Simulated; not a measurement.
Two isomers of C2H7AlTe: A = `[CH3][Al]([CH3])[TeH]`, B = `[CH3][AlH][CH2][TeH]`.

Program: an electronic-structure code. Geometries: PBE0-D4/def2-TZVP. ΔE: electronic, gas phase. CCSD(T)/CBS is the MP2 limit (def2-TZVPP, def2-QZVPP) plus CCSD(T) − MP2 in def2-TZVPP, frozen cores. DFT in def2-TZVPP. B3LYP here is the variant with VWN-RPA as its local correlation; programs differ in this. def2 core potentials past Kr. For Te outer-core shells are correlated without core-valence functions, which leaves a few kJ/mol of doubt a bond. Each species was taken in one conformer, which may not be the lowest. Close contacts that the SMILES don't draw, and that count in the energies: Te···Al 2.86 Å in `[CH3][AlH][CH2][TeH]`.

(1) Which isomer does CCSD(T)/CBS put lower? Give the gap. (An estimate is asked.)

(2) Give E(B) − E(A) in kcal/mol with CCSD/def2-TZVPP, r2SCAN-D4, MP2/def2-TZVPP, B2PLYP, HF/def2-TZVPP, B3LYP-D4, PBE-D4. (Best estimate.)

Largest T1 diagnostic: 0.011.

Answers

(1) Computed: A, by 33.1 kcal/mol.

(2) Computed: CCSD/def2-TZVPP 34.3, r2SCAN-D4 34.2, MP2/def2-TZVPP 34.0, B2PLYP 34.7, HF/def2-TZVPP 38.4, B3LYP-D4 33.8, PBE-D4 32.8. None reverses the order clearly.

The D4 term adds −1.2 kcal/mol with B3LYP and −0.6 kcal/mol with PBE0; it sums over pairs of atoms, weighted by their polarisabilities, and B3LYP, whose exchange is more repulsive, gets the larger term. In def2-TZVPP, CCSD(T) changes the Hartree–Fock value by −5.1 kcal/mol (the triples alone add −1.0 kcal/mol) and MP2 changes it by −4.4 kcal/mol.

Wall times of runs on species here (11 atoms): PBE-D4/def2-TZVPP single point (2 runs), 2.9 to 3 s each; PBE0-D4/def2-TZVPP single point (2 runs), 3 to 3.4 s each; B3LYP-D4/def2-TZVPP single point (2 runs), 4.6 to 6 s each; MP2/def2-QZVPP single point (2 runs), 20 to 25 s each; PBE0-D4/def2-TZVP vibrational analysis, 2.5 min; CCSD(T)/def2-TZVPP single point (2 runs), 3 to 3.5 min each. They ran on 4 threads of Arm Neoverse V1. The hosts were shared with other jobs. The program was a development build.
